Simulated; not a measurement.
**Nudged elastic band run: Cl$_{2}$F$_{3}$H$_{2}$STa**

input.yaml

```yaml
crystal:
  periodic: [false, false, false]
  atoms:
    - { symbol: Ta, position_ang: [-0.004404, -0.037488, -0.107751] }
    - { symbol: Cl, position_ang: [2.269942, 0.591707, -0.126216] }
    - { symbol: F, position_ang: [0.337476, -0.960753, 1.517568] }
    - { symbol: F, position_ang: [-0.035537, 0.240656, -1.98251] }
    - { symbol: F, position_ang: [-0.710836, 1.571507, 0.520665] }
    - { symbol: Cl, position_ang: [-2.017487, -1.235192, -0.288644] }
    - { symbol: S, position_ang: [0.987579, -2.513153, -1.094287] }
    - { symbol: H, position_ang: [1.175188, -3.088621, 0.127702] }
    - { symbol: H, position_ang: [2.301582, -2.154462, -1.183726] }
basis:
  gaussian: { orbitals: def2-SVP }
hamiltonian:
  xc: pbe
  dispersion: d4
neb:
  order_check: false
  images: 5
  f_tol: 0.03
  max_iterations: 60
  final_atoms:
    - { symbol: Ta, position_ang: [-0.25389768, -0.47233095, -0.21739431] }
    - { symbol: Cl, position_ang: [2.58809652, 0.25623558, -0.3126806] }
    - { symbol: F, position_ang: [0.26345192, -1.11521157, 1.48678764] }
    - { symbol: F, position_ang: [-0.1135963, 0.03377207, -2.03239327] }
    - { symbol: F, position_ang: [-0.20518166, 1.31997714, 0.36984134] }
    - { symbol: Cl, position_ang: [-2.46579324, -1.02721939, -0.14702609] }
    - { symbol: S, position_ang: [0.910043, -2.49100584, -1.09423524] }
    - { symbol: H, position_ang: [1.106294, -3.09191673, 0.11413762] }
    - { symbol: H, position_ang: [2.47408644, -0.9980993, -0.78423609] }
  initial_path:
    images:
      - { positions_ang: [[-0.004404, -0.037488, -0.107751], [2.269942, 0.591707, -0.126216], [0.337476, -0.960753, 1.517568], [-0.035537, 0.240656, -1.98251], [-0.710836, 1.571507, 0.520665], [-2.017487, -1.235192, -0.288644], [0.987579, -2.513153, -1.094287], [1.175188, -3.088621, 0.127702], [2.301582, -2.154462, -1.183726]] }
      - { positions_ang: [[0.00756082, -0.02482281, -0.05679887], [2.4628079, 0.3740531, -0.10684915], [0.26085129, -0.66097123, 1.66924862], [-0.03856499, 0.18124495, -1.9491397], [-0.77182006, 1.61159838, 0.39243298], [-1.76224436, -1.52673792, -0.18309971], [0.9278187, -2.43800316, -1.18597951], [0.95054802, -3.20184297, -0.12082375], [2.26654567, -1.90031735, -1.07618991]] }
      - { positions_ang: [[0.01952564, -0.01215761, -0.00584675], [2.6556738, 0.15639921, -0.0874823], [0.18422659, -0.36118945, 1.82092925], [-0.04159298, 0.12183389, -1.9157694], [-0.83280411, 1.65168976, 0.26420096], [-1.50700173, -1.81828383, -0.07755541], [0.86805841, -2.36285332, -1.27767203], [0.72590804, -3.31506494, -0.3693495], [2.23150935, -1.6461727, -0.96865382]] }
      - { positions_ang: [[0.03149045, 0.00050758, 0.04510538], [2.8485397, -0.06125469, -0.06811545], [0.10760188, -0.06140768, 1.97260987], [-0.04462097, 0.06242284, -1.88239911], [-0.89378817, 1.69178113, 0.13596894], [-1.25175909, -2.10982975, 0.02798888], [0.80829811, -2.28770348, -1.36936454], [0.50126806, -3.42828691, -0.61787525], [2.19647302, -1.39202805, -0.86111773]] }
      - { positions_ang: [[-0.06363892, -0.15710526, -0.04239452], [2.76172531, 0.0445754, -0.14963717], [0.15955189, -0.41267564, 1.81066913], [-0.06761275, 0.05287258, -1.93239716], [-0.66425267, 1.56784647, 0.2139264], [-1.65643714, -1.74895963, -0.03034944], [0.84221308, -2.35547093, -1.27765477], [0.70294337, -3.31616352, -0.37387096], [2.28901083, -1.26071847, -0.83549052]] }
      - { positions_ang: [[-0.1587683, -0.31471811, -0.12989441], [2.67491092, 0.15040549, -0.23115889], [0.2115019, -0.76394361, 1.64872839], [-0.09060452, 0.04332232, -1.98239521], [-0.43471717, 1.44391181, 0.29188387], [-2.06111519, -1.38808951, -0.08868777], [0.87612804, -2.42323839, -1.18594501], [0.90461869, -3.20404012, -0.12986667], [2.38154863, -1.12940889, -0.8098633]] }
      - { positions_ang: [[-0.25389768, -0.47233095, -0.21739431], [2.58809652, 0.25623558, -0.3126806], [0.26345192, -1.11521157, 1.48678764], [-0.1135963, 0.03377207, -2.03239327], [-0.20518166, 1.31997714, 0.36984134], [-2.46579324, -1.02721939, -0.14702609], [0.910043, -2.49100584, -1.09423524], [1.106294, -3.09191673, 0.11413762], [2.47408644, -0.9980993, -0.78423609]] }
```

Command:

```bash
$ dft run input.yaml --threads 4 --pin off --max-ram 5120MiB --backend cpu --events-out ev --progress --plain --runs-dir out
```

Output, in part (warnings, iteration lines, the closing report on the highest movable image, with atoms numbered from 0):

```
NEB end point (image 0): max|allowed force component| = 1.724e-2 eV/Å (the criterion of neb.relax_end_points is 1.000e-2)
NEB end point (image 6): max|allowed force component| = 2.140e-2 eV/Å (the criterion of neb.relax_end_points is 1.000e-2)
NEB iter   1: max|band force component| = 3.553e0 eV/Å  barrier→ = 3.9325 eV  barrier← = 3.2626 eV  Δτ_max = 0.2000 Å  (264 SCF iters)
NEB iter   2: max|band force component| = 2.127e0 eV/Å  barrier→ = 2.0965 eV  barrier← = 1.4265 eV  Δτ_max = 0.2000 Å  (212 SCF iters)
NEB iter   3: max|band force component| = 2.960e0 eV/Å  barrier→ = 1.2798 eV  barrier← = 0.6098 eV  Δτ_max = 0.1008 Å  (188 SCF iters)
NEB iter   4: max|band force component| = 1.272e0 eV/Å  barrier→ = 0.8937 eV  barrier← = 0.2237 eV  Δτ_max = 0.1971 Å  (175 SCF iters)
NEB iter   5: max|band force component| = 9.605e-1 eV/Å  barrier→ = 0.8317 eV  barrier← = 0.1617 eV  Δτ_max = 0.1948 Å  (181 SCF iters)
NEB iter   6: max|band force component| = 7.342e-1 eV/Å  barrier→ = 0.7820 eV  barrier← = 0.1120 eV  Δτ_max = 0.2000 Å  (186 SCF iters)
NEB iter   7: max|band force component| = 9.146e-1 eV/Å  barrier→ = 0.6833 eV  barrier← = 0.0133 eV  Δτ_max = 0.1006 Å  (184 SCF iters)
NEB iter   8: max|band force component| = 1.122e0 eV/Å  barrier→ = 0.6700 eV  barrier← = 0.0000 eV  Δτ_max = 0.0992 Å  (174 SCF iters)
NEB iter   9: max|band force component| = 1.259e0 eV/Å  barrier→ = 0.6700 eV  barrier← = 0.0000 eV  Δτ_max = 0.1823 Å  (175 SCF iters)
NEB iter  10: max|band force component| = 1.178e0 eV/Å  barrier→ = 0.6700 eV  barrier← = 0.0000 eV  Δτ_max = 0.2000 Å  (181 SCF iters)
NEB iter  11: max|band force component| = 8.278e-1 eV/Å  barrier→ = 0.6700 eV  barrier← = 0.0000 eV  Δτ_max = 0.1995 Å  (181 SCF iters)
NEB iter  12: max|band force component| = 7.991e-1 eV/Å  barrier→ = 0.6700 eV  barrier← = 0.0000 eV  Δτ_max = 0.2000 Å  (188 SCF iters)
NEB iter  13: max|band force component| = 6.808e-1 eV/Å  barrier→ = 0.6765 eV  barrier← = 0.0065 eV  Δτ_max = 0.2000 Å  (184 SCF iters)
NEB iter  14: max|band force component| = 1.821e0 eV/Å  barrier→ = 0.8530 eV  barrier← = 0.1830 eV  Δτ_max = 0.0996 Å  (182 SCF iters)
NEB iter  15: max|band force component| = 5.809e-1 eV/Å  barrier→ = 0.6970 eV  barrier← = 0.0270 eV  Δτ_max = 0.0864 Å  (170 SCF iters)
NEB iter  16: max|band force component| = 3.756e-1 eV/Å  barrier→ = 0.6858 eV  barrier← = 0.0158 eV  CI = image 5  Δτ_max = 0.0382 Å  (157 SCF iters)
NEB iter  17: max|band force component| = 1.249e-1 eV/Å  barrier→ = 0.6801 eV  barrier← = 0.0101 eV  CI = image 5  Δτ_max = 0.0099 Å  (158 SCF iters)
NEB iter  18: max|band force component| = 2.355e-2 eV/Å  barrier→ = 0.6795 eV  barrier← = 0.0096 eV  CI = image 5  Δτ_max = 0.0000 Å  (330 SCF iters)
Total energy: -45585.43683032 eV, -1675.2339045956 hartree
Atom 0 at    -0.197475    -0.413137    -0.206156 Å, force     0.012593    -0.014708     0.002335 eV/Å
Atom 1 at     2.476524     0.238009    -0.306879 Å, force     0.006981    -0.004298     0.007208 eV/Å
Atom 2 at     0.253653    -1.146517     1.480583 Å, force    -0.003038    -0.004147     0.001091 eV/Å
Atom 3 at    -0.125722     0.016691    -2.044736 Å, force    -0.008752    -0.003130    -0.007981 eV/Å
Atom 4 at    -0.221305     1.366353     0.393131 Å, force    -0.007071     0.020433     0.006794 eV/Å
Atom 5 at    -2.400773    -1.022293    -0.154516 Å, force    -0.008561     0.004847    -0.004292 eV/Å
Atom 6 at     1.032697    -2.460858    -1.104653 Å, force     0.001421     0.003950     0.007244 eV/Å
Atom 7 at     1.246780    -3.051505     0.105790 Å, force     0.006690    -0.002364     0.000654 eV/Å
Atom 8 at     2.239122    -1.112542    -0.779762 Å, force    -0.000262    -0.000584    -0.013051 eV/Å
Dipole moment:     0.009231    -0.291051     0.090466 e Å
```

The forces met the threshold. A vibrational analysis at the climbing image gives one clearly imaginary mode, 144i cm⁻¹: a first-order saddle point. The orbitals stay closed-shell, which can raise the energy where a bond breaks towards radicals; this wasn't checked here.

Final band (atoms are numbered from 1 in the order of the input):

```tsv
image	path coordinate (Å)	energy (eV)	S7–H9 (Å)	Cl2–H9 (Å)
0	0.00	0.00	1.37	2.94
1	0.33	0.03	1.37	2.67
2	0.67	0.11	1.37	2.37
3	1.00	0.27	1.40	2.06
4	1.34	0.56	1.54	1.74
5	1.67	0.68	1.84	1.45
6	2.04	0.67	2.18	1.34
```

Time of the run: 3.3 min on 4 threads of Arm Neoverse V2, with other jobs on the host, peak memory 0.23 GiB.
